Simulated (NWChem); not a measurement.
System meant: CH₈AlAs; SMILES of its parts [AsH3].[CH3][AlH2]

Here is an NWChem input.

```
start job
memory heap 200 mb stack 900 mb global 1100 mb
geometry units angstroms noautoz
  Al    -0.733672     1.466544    -0.008265
  H     -1.624984     1.587941     1.332597
  H     -1.514605     1.211132    -1.398378
  C      1.088631     2.249128    -0.042973
  H      1.011241     3.348048    -0.197505
  H      1.714417     1.856969    -0.871861
  H      1.643221     2.102473     0.907515
  As    -0.179183    -1.102343     0.368239
  H      0.558100    -1.588994     1.613757
  H      0.648997    -1.898957    -0.637440
  H     -1.336143    -2.091944     0.457622
end
basis spherical
  * library def2-svp
end
dft
  xc xpbe96 cpbe96
  iterations 4
  mulliken
end
task dft energy
```

End of the output:

```
    Atom       Charge   Shell Charges
 -----------   ------   -------------------------------------------------------
    1 Al  13    12.81   2.00  1.94  0.62  0.31  5.81  0.99  0.90  0.24
    2 H    1     1.15   0.63  0.51  0.01
    3 H    1     1.15   0.63  0.51  0.01
    4 C    6     6.33   1.96  0.60  0.35  1.87  1.51  0.04
    5 H    1     0.96   0.62  0.27  0.07
    6 H    1     0.97   0.62  0.28  0.07
    7 H    1     0.97   0.62  0.28  0.07
    8 As  33    32.64   2.00  2.00  1.95  0.97  0.45  5.99  5.80  1.68  1.66  7.80  2.04  0.30
    9 H    1     1.01   0.60  0.37  0.04
   10 H    1     1.01   0.60  0.37  0.04
   11 H    1     1.01   0.60  0.37  0.04

 center of mass
 --------------
 x =  -0.02950358 y =  -0.20538660 z =   0.00000000

 moments of inertia (a.u.)
 ------------------
         916.793026577742           0.000000245696           0.000000000000
           0.000000245696         173.705354889991           0.000000000000
           0.000000000000           0.000000000000        1032.856169803106

     Multipole analysis of the density
     ---------------------------------

     L   x y z        total         alpha         beta         nuclear
     -   - - -        -----         -----         ----         -------
     0   0 0 0     -0.000000    -30.000000    -30.000000     60.000000

     1   1 0 0      0.627913      0.313957      0.313957     -0.000000
     1   0 1 0     -1.215152     -0.607576     -0.607576      0.000000
     1   0 0 1     -0.000000     -0.000000     -0.000000      0.000000

     2   2 0 0    -33.320367    -64.285317    -64.285317     95.250268
     2   1 1 0      0.546492     -5.713676     -5.713676     11.973844
     2   1 0 1      0.000000      0.000000      0.000000      0.000000
     2   0 2 0    -29.504807   -257.239442   -257.239442    484.974077
     2   0 1 1     -0.000000     -0.000000     -0.000000      0.000000
     2   0 0 2    -32.893223    -30.745277    -30.745277     28.597332

 ------------------------------------------------------------------------
 dft energy failed                                                                                  0
 ------------------------------------------------------------------------
 ------------------------------------------------------------------------
  current input line :
    24: task dft energy
 ------------------------------------------------------------------------
 ------------------------------------------------------------------------
 This type of error is most commonly associated with calculations not reaching convergence criteria
 ------------------------------------------------------------------------
 For more information see the NWChem manual at https://nwchemgit.github.io

0:dft energy failed:Received an Error in Communication
```

Find the fault in this run and fix the input.

The run did not converge; its last values are not results. Cause: the SCF was allowed too few iterations. This input runs:
```
start job
memory heap 200 mb stack 900 mb global 1100 mb
geometry units angstroms noautoz
  Al    -0.733672     1.466544    -0.008265
  H     -1.624984     1.587941     1.332597
  H     -1.514605     1.211132    -1.398378
  C      1.088631     2.249128    -0.042973
  H      1.011241     3.348048    -0.197505
  H      1.714417     1.856969    -0.871861
  H      1.643221     2.102473     0.907515
  As    -0.179183    -1.102343     0.368239
  H      0.558100    -1.588994     1.613757
  H      0.648997    -1.898957    -0.637440
  H     -1.336143    -2.091944     0.457622
end
basis spherical
  Al library def2-svp
  H library def2-svp
  C library def2-svp
  As library def2-svp
end
dft
  xc xpbe96 cpbe96
  iterations 150
  mulliken
end
task dft energy
```
It converges to -2520.26266 Ha (PBE/def2-SVP).
